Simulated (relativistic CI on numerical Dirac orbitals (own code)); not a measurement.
**Level scheme of No IV**

Calculated at this level of theory: Dirac-Coulomb-Breit CI, separate exchange-only KLI orbitals for each configuration, model QED, valence Slater integrals scaled by 0.85, P86 correlation estimate, and configurations built on the next ion tied to the tabulated ionisation energy (semi-empirical) (own radial code, finite nucleus).

Configuration list (outside the closed core [Xe] 4f14 5d10 6s2): 5f¹³6p⁶, 5f¹²6p⁶6d, 5f¹²6p⁶7s, 5f¹²6p⁶7p, 5f¹²6p⁶7d, 5f¹²6p⁶8s, 5f¹²6p⁶6f, 5f¹²6p⁶7f, 5f¹¹6p⁶6d², 5f¹³6p⁵6d, 5f¹²6p⁶5g, 5f¹⁴6p⁵, 5f¹¹6p⁶6d7s, 5f¹³6p⁵6f, 5f¹²6p⁶8p, 5f¹³6p⁴6d², 5f¹¹6p⁶7s², 5f¹³6p⁵7s, 5f¹²6p⁶8d, 5f¹¹6p⁶6d7p, 5f¹²6p⁶8f, 5f¹¹6p⁶7s7p, 5f¹³6p⁵7p, 5f¹⁴6p⁴6d. Levels of other configurations are missing.

The lowest level is 5f¹³6p⁶ ²F°7/2, with 97 % of that term; Hund's rules for 5f¹³6p⁶ give ²F° with J = 7/2, in agreement.

```
No.  Configuration  Term     J  E (cm⁻¹)   %  Next component (%)        jj configuration (%)
  1        5f¹³6p⁶   ²F°   7/2       0.0  97    1 5f¹¹6p⁶6d² ²F°                5f7/2^7 (97)
  2        5f¹³6p⁶   ²F°   5/2   18063.2  97    1 5f¹¹6p⁶6d² ²F°        5f5/2^5 5f7/2^8 (97)
  3      5f¹²6p⁶6d    ⁴F   9/2   79025.5  77               14 ⁴G          5f7/2^6 6d3/2 (88)
  4      5f¹²6p⁶6d    ²K  15/2   83946.3  52               37 ⁴K          5f7/2^6 6d3/2 (95)
  5      5f¹²6p⁶6d    ⁴G  11/2   84376.8  59               21 ⁴H          5f7/2^6 6d3/2 (86)
  6      5f¹²6p⁶6d    ⁴F   7/2   84742.6  36               26 ²F          5f7/2^6 6d3/2 (78)
  7      5f¹²6p⁶6d    ²F   5/2   86835.9  32               23 ⁴D          5f7/2^6 6d3/2 (94)
  8      5f¹²6p⁶6d    ⁴H  13/2   87085.4  37     28 5f¹²6p⁶7s ⁴H          5f7/2^6 6d3/2 (56)
  9      5f¹²6p⁶6d    ²H   9/2   88595.1  24               24 ⁴G          5f7/2^6 6d3/2 (90)
 10      5f¹²6p⁶6d    ⁴G  11/2   88733.2  26               21 ²H          5f7/2^6 6d3/2 (55)
 11      5f¹²6p⁶6d    ⁴K  17/2   89146.8  96                3 ²L          5f7/2^6 6d5/2 (96)
 12      5f¹²6p⁶7s    ⁴H  13/2   89701.3  56     18 5f¹²6p⁶6d ²I             5f7/2^6 7s (55)
 13      5f¹²6p⁶7s    ²H  11/2   90895.3  43               20 ⁴H             5f7/2^6 7s (62)
 14      5f¹²6p⁶6d    ²F   7/2   92122.9  28               27 ⁴F          5f7/2^6 6d5/2 (48)
 15      5f¹²6p⁶7s    ⁴F   9/2   92894.0  53               30 ²G             5f7/2^6 7s (87)
 16      5f¹²6p⁶6d    ⁴I  15/2   93773.7  83               17 ²K          5f7/2^6 6d5/2 (94)
 17      5f¹²6p⁶6d    ²D   3/2   94032.3  61               16 ⁴D          5f7/2^6 6d5/2 (48)
 18      5f¹²6p⁶7s    ²G   7/2   94064.7  27               26 ²F             5f7/2^6 7s (67)
 19      5f¹²6p⁶6d    ⁴H  13/2   94155.9  46               32 ²I          5f7/2^6 6d5/2 (82)
 20      5f¹²6p⁶6d    ⁴F   9/2   94328.3  28               28 ²G          5f7/2^6 6d5/2 (69)
 21      5f¹²6p⁶6d    ²H  11/2   94503.4  41               36 ⁴G          5f7/2^6 6d5/2 (80)
 22      5f¹²6p⁶6d    ²F   5/2   94791.8  29               28 ⁴P          5f7/2^6 6d5/2 (48)
 23      5f¹²6p⁶6d    ²H  11/2   96176.0  39               24 ⁴G          5f7/2^6 6d5/2 (80)
 24      5f¹²6p⁶6d    ⁴D   7/2   96518.8  26               23 ²F          5f7/2^6 6d5/2 (60)
 25      5f¹²6p⁶6d    ²G   9/2   96872.5  38               25 ⁴F          5f7/2^6 6d5/2 (87)
 26      5f¹²6p⁶6d    ⁴H  13/2   99014.5  59               34 ²I          5f7/2^6 6d5/2 (94)
 27      5f¹²6p⁶6d    ²D   3/2   99264.4  37               24 ²P          5f7/2^6 6d5/2 (46)
 28      5f¹²6p⁶6d    ⁴G   5/2   99441.3  29               26 ⁴F          5f7/2^6 6d3/2 (42)
 29      5f¹²6p⁶6d    ²F   7/2  100113.4  28               23 ²G  5f5/2^5 5f7/2^7 6d3/2 (50)
 30      5f¹²6p⁶6d    ⁴K  13/2  101252.0  60               22 ²K  5f5/2^5 5f7/2^7 6d3/2 (93)
 31      5f¹²6p⁶6d    ⁴F   5/2  102110.6  39               22 ²F  5f5/2^5 5f7/2^7 6d3/2 (35)
 32      5f¹²6p⁶6d    ²G   7/2  103066.8  28               24 ²F  5f5/2^5 5f7/2^7 6d3/2 (37)
 33      5f¹²6p⁶6d    ⁴D   5/2  103299.4  28               16 ²D          5f7/2^6 6d5/2 (29)
 34      5f¹²6p⁶6d    ⁴H   9/2  103545.0  42               36 ²G  5f5/2^5 5f7/2^7 6d3/2 (81)
 35      5f¹²6p⁶6d    ²P   1/2  104192.8  41               25 ⁴D          5f7/2^6 6d3/2 (81)
 36      5f¹²6p⁶6d    ⁴D   3/2  104406.6  30               30 ⁴F  5f5/2^5 5f7/2^7 6d3/2 (46)
 37      5f¹²6p⁶6d    ⁴I  11/2  104640.7  31               28 ²H  5f5/2^5 5f7/2^7 6d3/2 (77)
 38      5f¹²6p⁶7s    ²D   5/2  105950.3  30               16 ⁴F             5f7/2^6 7s (55)
 39      5f¹²6p⁶7s    ²D   3/2  106001.8  24               20 ⁴F             5f7/2^6 7s (42)
 40      5f¹²6p⁶6d    ⁴G   7/2  106233.7  37               24 ²F  5f5/2^5 5f7/2^7 6d3/2 (71)
 41      5f¹²6p⁶6d    ²F   7/2  106448.0  37               16 ²G          5f7/2^6 6d5/2 (76)
 42      5f¹²6p⁶6d    ²H  11/2  106589.0  29               23 ⁴K  5f5/2^5 5f7/2^7 6d3/2 (72)
 43      5f¹²6p⁶7s    ⁴H   9/2  107001.1  36               20 ²H     5f5/2^5 5f7/2^7 7s (56)
 44      5f¹²6p⁶6d    ²G   9/2  107173.5  35               24 ²H  5f5/2^5 5f7/2^7 6d3/2 (78)
 45      5f¹²6p⁶7s    ⁴H  11/2  107354.8  35     20 5f¹²6p⁶6d ⁴I     5f5/2^5 5f7/2^7 7s (53)
 46      5f¹²6p⁶6d    ⁴K  15/2  107764.5  62               31 ²K  5f5/2^5 5f7/2^7 6d5/2 (99)
 47      5f¹²6p⁶6d    ⁴G   7/2  108524.5  48               17 ⁴F  5f5/2^5 5f7/2^7 6d5/2 (73)
 48      5f¹²6p⁶6d    ⁴H   9/2  109086.3  29               26 ²G  5f5/2^5 5f7/2^7 6d3/2 (34)
 49      5f¹²6p⁶6d    ⁴F   5/2  109295.3  58               13 ²F  5f5/2^5 5f7/2^7 6d5/2 (48)
 50      5f¹²6p⁶6d    ²S   1/2  110024.3  26               26 ⁴P          5f7/2^6 6d5/2 (67)
 51      5f¹²6p⁶6d    ²H   9/2  110074.0  34               22 ²G          5f7/2^6 6d5/2 (32)
 52      5f¹²6p⁶6d    ²P   3/2  110206.6  43               29 ⁴P          5f7/2^6 6d5/2 (70)
 53      5f¹²6p⁶6d    ²D   5/2  110851.5  26               26 ⁴P  5f5/2^5 5f7/2^7 6d3/2 (57)
 54      5f¹²6p⁶7s    ⁴F   7/2  111067.6  38               26 ⁴H     5f5/2^5 5f7/2^7 7s (90)
 55      5f¹²6p⁶7s    ²G   9/2  111351.5  26               22 ⁴F     5f5/2^5 5f7/2^7 7s (71)
 56      5f¹²6p⁶6d    ⁴I  13/2  111808.4  59               27 ²I  5f5/2^5 5f7/2^7 6d5/2 (97)
 57      5f¹²6p⁶6d    ⁴H  11/2  111876.7  45               13 ²H  5f5/2^5 5f7/2^7 6d5/2 (85)
 58      5f¹²6p⁶6d    ⁴D   1/2  111941.6  68               16 ⁴P  5f5/2^5 5f7/2^7 6d3/2 (39)
 59      5f¹²6p⁶6d    ⁴H   9/2  112041.4  30               20 ⁴G  5f5/2^5 5f7/2^7 6d5/2 (49)
 60      5f¹²6p⁶7s    ²F   7/2  112252.3  43               31 ⁴F     5f5/2^5 5f7/2^7 7s (84)
 61      5f¹²6p⁶7s    ⁴F   5/2  113164.0  43               32 ²F     5f5/2^5 5f7/2^7 7s (76)
 62      5f¹²6p⁶6d    ²P   3/2  113288.2  37               31 ⁴F  5f5/2^5 5f7/2^7 6d5/2 (45)
 63      5f¹²6p⁶6d    ⁴H  13/2  113496.6  38               30 ²K  5f5/2^5 5f7/2^7 6d5/2 (95)
 64      5f¹²6p⁶6d    ²H  11/2  113962.9  35               25 ⁴G  5f5/2^5 5f7/2^7 6d5/2 (95)
 65      5f¹²6p⁶6d    ²F   7/2  114468.9  31               30 ²G  5f5/2^5 5f7/2^7 6d5/2 (82)
 66      5f¹²6p⁶6d    ⁴F   7/2  114934.9  27               23 ²G  5f5/2^5 5f7/2^7 6d5/2 (69)
 67      5f¹²6p⁶6d    ²H   9/2  115044.3  37               19 ⁴F  5f5/2^5 5f7/2^7 6d5/2 (79)
 68      5f¹²6p⁶6d    ⁴G   5/2  115449.5  29               28 ⁴D  5f5/2^5 5f7/2^7 6d5/2 (77)
 69      5f¹²6p⁶6d    ⁴P   3/2  115452.3  38               33 ⁴F  5f5/2^5 5f7/2^7 6d5/2 (74)
 70      5f¹²6p⁶6d    ²G   9/2  116208.3  46               16 ⁴H  5f5/2^5 5f7/2^7 6d5/2 (88)
```

Energies count from the lowest computed level; ° marks odd parity. Filled j subshells are mostly left out of the jj labels.

The mean weight of the leading LS term, summed over parents, in these 70 levels is 42 %, and that of the leading jj configuration (from the same eigenvectors) 70 %, so jj coupling describes them better and the LS labels are nominal.

Configurations that consist of the next ion and one excited electron were tied to the tabulated ionisation energy; Rydberg ones are usually within 1,000 to 3,000 cm⁻¹ and the lowest ones within about 6,000 (9,000 in d shells), while levels on excited terms of the next ion carry the error of that term, and the other configurations can be misplaced by 10,000 cm⁻¹ or more. Rates follow the energies as ν³ (E1, M1) or ν⁵ (E2), so rates, branching and lifetimes can be off by large factors. The fine structure of a lone outer electron comes out too small, for d and f at times inverted, and misplaced configurations move strength between like terms.

LS names give the leading component of a level, which can be under half, so a name can repeat, a term be missing and a line seem to break the LS rules.

Time and hardware: the calculation behind this needed 26 s (wall time) on one thread (processor not recorded).
